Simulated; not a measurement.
Reactions of BFH4OSi, SMILES `FBO[SiH3]`.

Isolated molecules relaxed with PBE0-D4/def2-TZVP; ΔE leaves out vibrations. CBS: MP2 limit from def2 TZ/QZ plus the TZ coupled-cluster correction, frozen cores. This one scheme is used for every species. Double bonds are as drawn, so ΔE can hold a change between cis and trans. Functionals use def2-TZVPP. B3LYP here is the variant with VWN-RPA as its local correlation; programs differ in this. def2 core potentials past Kr. For Ge, Sn outer-core shells are correlated without core-valence functions, which leaves a few kJ/mol of doubt a bond. Scalar relativity is left out up to krypton. Each species was taken in one conformer, which may not be the lowest.

```tsv
reaction	B3LYP-D4 (kJ/mol)	HF/CBS(def2) (kJ/mol)	ωB97M-V (kJ/mol)	r2SCAN-D4 (kJ/mol)	CCSD(T)/CBS(def2) (kJ/mol)
`FBO[SiH3]` + `N[SiH2][SiH3]` → `N[SiH]([SiH3])BF` + silanol	179	203	181	176	178
`FBO[SiH3]` + `[F][SnH]([F])[O]C(F)(F)F` → `FBOC(F)(F)F` + `[F][SnH]([F])[O][SiH3]`	9	3	8	8	4
`FBO[SiH3]` + `BO` → `BOBF` + silanol	31	24	30	31	28
`FBO[SiH3]` + `C/N=C(/O)F` → `O/C(F)=N/[SiH3]` + `COBF`	55	62	56	55	61
`FBO[SiH3]` + `CO[SiH](N)O[SiH3]` → `[SiH3]OBO[SiH3]` + `CO[SiH](N)F`	-13	-13	-14	-14	-15
`FBO[SiH3]` + `N[SiH2][GeH2][SH]` → `F[BH][GeH2][SH]` + `N[SiH2]O[SiH3]`	56	47	55	58	52
`FBO[SiH3]` + `C[O][Al]1[CH2][NH]1` → `COB(F)O[SiH3]` + `[CH2]1[NH][AlH]1`	-11	-10	-14	-15	-10
`FBO[SiH3]` + CH₃SH → `CSBO[SiH3]` + H–F	78	110	80	75	71
`FBO[SiH3]` + `C=[N][Al]([NH2])[OH]` → `O[SiH2]OBF` + `C=[N][AlH][NH2]`	16	15	14	16	18
`FBO[SiH3]` + `BC(=C)O` → `C=C(O)BF` + `BO[SiH3]`	16	18	16	18	17
```

Largest T1 diagnostic: 0.015, for `[CH2]1[NH][AlH]1`.

Wall times of runs on species here (2 to 15 atoms): PBE0-D4/def2-TZVPP single point (30 runs), 0.15 to 15 s each on 2 to 4 threads, plus one NVIDIA H100 GPU for 2 of the runs; PBE0-D4/def2-TZVP vibrational analysis (24 runs), 1.2 s to 6.5 min each on 2 to 4 threads. They ran on various AMD EPYC, Arm Neoverse and Intel Xeon processors (where recorded). Some hosts and some GPUs were shared, so the times are rough. The program was a development build.
